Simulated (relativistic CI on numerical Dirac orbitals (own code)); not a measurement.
Method of calculation: Dirac-Coulomb-Breit CI, KLI orbitals optimised for each configuration, a model potential for QED, unscaled Slater integrals (own radial code, finite nucleus).

Configurations in the expansion (outside the closed core [Xe] 4f14 5d10): 5f14 6s2 6p6, 5f14 6s2 6p5 6d, 5f14 6s2 6p5 6f, 5f14 6s 6p6 6d, 5f13 6s2 6p6 5g, 5f14 6s2 6p5 7s, 5f13 6s2 6p6 6d, 5f14 6s2 6p5 6g, 5f14 6s2 6p5 5g, 5f14 6s 6p6 6f, 5f14 6s2 6p5 7p, 5f13 6s2 6p6 7s, 5f14 6s 6p6 6g, 5f14 6s2 6p5 7d, 5f13 6s2 6p6 7p, 5f13 6s2 6p6 6f, 5f14 6s2 6p5 8s, 5f14 6s 6p6 7s, 5f14 6p6 6d2, 5f14 6p5 6d3, 5f14 6p5 6d2 6f, 5f13 6p6 5g 6d2, 5f14 6p5 6d2 7s, 5f13 6p6 6d3. Double excitations out of closed p, d and f shells are left out; levels of such configurations are missing from the list, as are those of other unlisted configurations, and high levels can miss mixing partners. These lack a partner that the ground configuration has and come out too high: 5f14 6s2 6p5 6g, 5f14 6s2 6p5 5g, 5f14 6s2 6p5 7p, 5f13 6s2 6p6 7s, 5f14 6s2 6p5 7d.

At this charge energies of transitions that change n are usually good to better than 1 %, and those within a shell (Δn = 0) to a few per cent.

Outline of the computed level scheme of Og XIX. Lowest level of each configuration: 5f14 6s2 6p6 1S_0 at 0.000 eV; 5f14 6s2 6p5 6d 3P°_0 at 65.094 eV; 5f14 6s2 6p5 7s 3P°_2 at 114.741 eV; 5f14 6s2 6p5 7p 3P_1 at 137.178 eV; 5f14 6s2 6p5 5g 3F°_2 at 141.832 eV; 5f13 6s2 6p6 6d 3P°_2 at 142.979 eV; 5f14 6s2 6p5 6f 3D_1 at 156.813 eV.

Some strong electric-dipole decays among the lowest 45 levels: 5f14 6s2 6p5 6d 3D°_1 → 5f14 6s2 6p6 1S_0 (1.2e+12 s⁻¹); 5f14 6s2 6p5 6d 1P°_1 → 5f14 6s2 6p6 1S_0 (3.7e+11 s⁻¹); 5f14 6s2 6p5 6f 3G_4 → 5f14 6s2 6p5 6d 3F°_3 (3.5e+11 s⁻¹); 5f14 6s2 6p5 7s 1P°_1 → 5f14 6s2 6p6 1S_0 (3.2e+11 s⁻¹); 5f14 6s2 6p5 6f 3G_5 → 5f14 6s2 6p5 6d 3F°_4 (3.2e+11 s⁻¹); 5f14 6s2 6p5 6f 3F_4 → 5f14 6s2 6p5 6d 3D°_3 (2.8e+11 s⁻¹); 5f14 6s2 6p5 6f 3F_3 → 5f14 6s2 6p5 6d 3D°_2 (2.7e+11 s⁻¹); 5f14 6s2 6p5 6f 1F_3 → 5f14 6s2 6p5 6d 1D°_2 (2.6e+11 s⁻¹).

LS names give the leading component of a level, which can be under half, so a name can repeat, a term be missing and a line seem to break the LS rules.

The run behind this took 4.3 s of wall time on one thread of Arm Neoverse V1. The host was shared, so the time is rough.
